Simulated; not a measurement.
Results of a calculation; reference values are marked as such.
Question: The radon ion Rn11+ is in [Xe] 4f14 5d7. Level of theory: scalar-relativistic Kohn-Sham, r2SCAN, spin-polarised, spherical densities, finite nucleus; meta-GGA in the generalised Kohn-Sham scheme; Fermi nuclear charge, rms radius of each element as measured or else 0.836 A^(1/3) + 0.57 fm (a radial shooting solver on a logarithmic mesh with Libxc functionals). Open shells are filled with parallel spins first. One electron is removed from 5p, 4f, 5s, 5d in turn, with full relaxation. Which removal costs least, and what does each cost?

Answer: 5d 219.31 eV; 5p 309.71 eV; 5s 387.72 eV; 4f 416.95 eV. The 5d electron leaves first.

Cost: 5 timed runs behind this took 0.3 to 0.32 s of wall time each (median 0.3 s), on one thread (processor not recorded).
